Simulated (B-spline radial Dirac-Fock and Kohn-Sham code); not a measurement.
Energy-loss ionisation edge M1 (3s) of Pu

System: the free plutonium atom in the configuration [Rn] 5f6 7s2. The computed values come from a B-spline atomic structure program: the first Born approximation with generalised oscillator strengths from a Dirac-Hartree-Slater potential (longitudinal and transverse terms; continuum final states only, so no white lines or fine structure). The edge is taken at 5933.0 eV (tabulated value).

The run's input, task.json:

```json
{"items": [{
  "Z": 94,
  "q": 0,
  "cfg": [[1, 0, 2], [2, 0, 2], [2, 1, 6], [3, 0, 2], [3, 1, 6], [3, 2, 10], [4, 0, 2], [4, 1, 6], [4, 2, 10], [4, 3, 14], [5, 0, 2], [5, 1, 6], [5, 2, 10], [5, 3, 6], [6, 0, 2], [6, 1, 6], [7, 0, 2]],
  "A": 244,
  "rrms": 5.8948,
  "do": "eels",
  "beams": [[60, 5], [80, 5], [80, 10], [80, 20], [80, 100], [100, 5], [100, 10], [100, 20], [100, 50], [120, 20], [200, 5], [200, 20], [200, 100], [300, 5]],
  "edges": {"M1": 5933.0}
}]}
```

Run with: `python xray2_run.py task.json out`

Edge shape dσ/dE in barn per eV:

| E − edge (eV) | 80 kV, 20 mrad | 200 kV, 5 mrad | 300 kV, 5 mrad |
| --- | --- | --- | --- |
| 1 | 0.00417 | 0.000782 | 0.00132 |
| 3 | 0.00407 | 0.000772 | 0.00131 |
| 6 | 0.00399 | 0.000761 | 0.00129 |
| 10 | 0.00393 | 0.000748 | 0.00127 |
| 15 | 0.00389 | 0.000739 | 0.00125 |
| 20 | 0.00387 | 0.000734 | 0.00124 |
| 30 | 0.00386 | 0.000732 | 0.00124 |
| 40 | 0.00384 | 0.000731 | 0.00124 |
| 50 | 0.00382 | 0.000726 | 0.00123 |
| 65 | 0.00377 | 0.000717 | 0.00122 |
| 80 | 0.00373 | 0.000708 | 0.00120 |
| 100 | 0.00369 | 0.000699 | 0.00119 |
| 125 | 0.00363 | 0.000687 | 0.00117 |
| 150 | 0.00356 | 0.000675 | 0.00114 |
| 200 | 0.00344 | 0.000652 | 0.00111 |
| 250 | 0.00333 | 0.000630 | 0.00107 |
| 300 | 0.00322 | 0.000609 | 0.00103 |

For the first setting the maximum lies 1 eV above the edge. The intensity 300 eV above the edge is 77 % of the maximum.
